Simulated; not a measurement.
All-electron atom: the berkelium ion Bk88+ in [He] 2s2 2p5 (the NIST ground configuration). Calculated with a radial shooting solver on a logarithmic mesh with Libxc functionals: scalar-relativistic Kohn-Sham, PBE, spin-unpolarised, spherical densities, point nucleus.

Normalised radial functions P(r) = r R(r), r in bohr:

r	1s	2p
0.001308	4.1321	0.0755
0.00144	4.3658	0.0878
0.001572	4.5865	0.1009
0.001731	4.8335	0.1172
0.00189	5.0648	0.1345
0.002081	5.3212	0.1563
0.00229	5.5801	0.1815
0.002501	5.8182	0.2080
0.002753	6.0765	0.2413
0.003006	6.3098	0.2762
0.003309	6.5577	0.3200
0.003642	6.7954	0.3702
0.003977	7.0009	0.4228
0.004378	7.2078	0.4882
0.004781	7.3776	0.5563
0.005263	7.5366	0.6405
0.005793	7.6632	0.7361
0.006326	7.7462	0.8347
0.006963	7.7956	0.9554
0.007604	7.7989	1.0789
0.00837	7.7522	1.2285
0.009213	7.6488	1.3944
0.01006	7.5015	1.5612
0.01107	7.2814	1.7592
0.01219	6.9989	1.9737
0.01331	6.6861	2.1838
0.01465	6.2893	2.4259
0.016	5.8793	2.6574
0.01761	5.3887	2.9165
0.01939	4.8630	3.1777
0.02117	4.3604	3.4133
0.0233	3.8024	3.6590
0.02545	3.2941	3.8664
0.02801	2.7568	4.0640
0.03083	2.2510	4.2215
0.03367	1.8254	4.3216
0.03706	1.4116	4.3731
0.04047	1.0838	4.3605
0.04455	0.7852	4.2756
0.04904	0.5470	4.1139
0.05355	0.3782	3.8994
0.05895	0.2417	3.5988
0.06437	0.1532	3.2711
0.07085	0.0883	2.8713
0.07799	0.0478	2.4458
0.08517	0.0257	2.0511
0.09375	0.0121	1.6350
0.1024	0.0057	1.2828
0.1127	0.0023	0.9442
0.124	0.0008	0.6625
0.1355	0.0003	0.4571
0.1491	0.0001	0.2885
0.1628	0.0000	0.1790
0.1792	0.0000	0.0995

1s: eigenvalue -142444 eV, 0 radial nodes, <r> = 0.0126 bohr, 90 % of the charge inside 0.0234 bohr. 2p: eigenvalue -29941 eV, 0 radial nodes, <r> = 0.0489 bohr, 90 % of the charge inside 0.0798 bohr.

Time and hardware: the calculation behind this took 0.04 s of wall time on one thread (processor not recorded).
